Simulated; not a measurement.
Ideal-gas functions of F2H3Si2 (`F[SiH](F)[SiH2]`) radical at 298.15 K and 1 bar, from a frequency run at PBE0-D4/def2-TZVP.

Molar mass 97.19 g/mol, point group C1 (symmetry number 1), electronic degeneracy 2, moments of inertia 75.759, 175.217, 224.856 u Å². Harmonic wavenumbers (cm⁻¹, unscaled): 84, 159, 212, 314, 407, 463, 529, 810, 825, 857, 921, 940, 2216, 2241, 2249.

Use S(trans) = R[1.5 ln M + 2.5 ln T − 1.1517]; rotational temperatures θ = 24.2544 K / I; S(rot) = R[ln(√π/σ · √(T³/θAθBθC)) + 1.5]; for each mode x = 1.438777 ν̃/T, S = R[x/(eˣ − 1) − ln(1 − e⁻ˣ)] and H = RT x/(eˣ − 1); 1 cm⁻¹ = 0.0119627 kJ/mol; R = 8.31446 J/(mol·K).

**Question.** By hand: the entropy, in J/(mol·K).

**Answer.** Translation 165.9. Rotation: θ = 0.3202, 0.1384, 0.1079 K, giving 110.5. Vibration, mode by mode: 15.88, 10.72, 8.48, 5.61, 3.92, 3.17, 2.47, 0.83, 0.79, 0.69, 0.54, 0.50, 0.00, 0.00, 0.00, in all 53.6. Electronic 5.8. Sum 335.8 J/(mol·K).

**Question.** By hand: H − E and G − E in kJ/mol, counted from the electronic energy.

**Answer.** Zero-point energy ½ × 13227 × 0.0119627 = 79.1; thermal vibration 8.9; translation, rotation and pV give 4 RT = 9.9. H − E = 97.9 kJ/mol, and G − E = 97.9 − 298.15 × 335.8/1000 = -2.2 kJ/mol.

Vibration gives 16 % of the entropy, 15.9 J/(mol·K) of it from the mode under 150 cm⁻¹: soft modes count most, and the harmonic formula is weakest for them. The sum counts one conformer and one mirror image; others add a mixing term.

Wall times of runs on this molecule (7 atoms): PBE0-D4/def2-TZVP relaxation, 59 s; PBE0-D4/def2-TZVP vibrational analysis, 2.3 min. They ran on 2 threads of AMD EPYC 7R13. The hosts were shared with other jobs. The program was a development build.
